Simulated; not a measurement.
Results of a calculation; reference values are marked as such.
Species: the francium ion Fr3+. Configuration: [Hg] 6p4. Level of theory: scalar-relativistic Kohn-Sham, Slater X-alpha with alpha = 0.667, spin-polarised, spherical densities, point nucleus; open shells are filled with parallel spins first (spin-orbit coupling, left out, can overturn this in heavy ions) (a radial shooting solver on a logarithmic mesh with Libxc functionals).

X-ray form factor f0, the Fourier transform of the density (f0(0) = 84):

sin(theta)/lambda (1/angstrom),f0 (electrons)
0.05,83.094
0.1,80.593
0.15,77.034
0.2,73.010
0.25,68.962
0.3,65.122
0.4,58.264
0.5,52.356
0.6,47.234
0.8,39.034
1,32.841
1.25,26.762
1.5,22.057
2,16.291

Run time: the run behind this took 0.42 s (wall time) on one thread (processor not recorded).
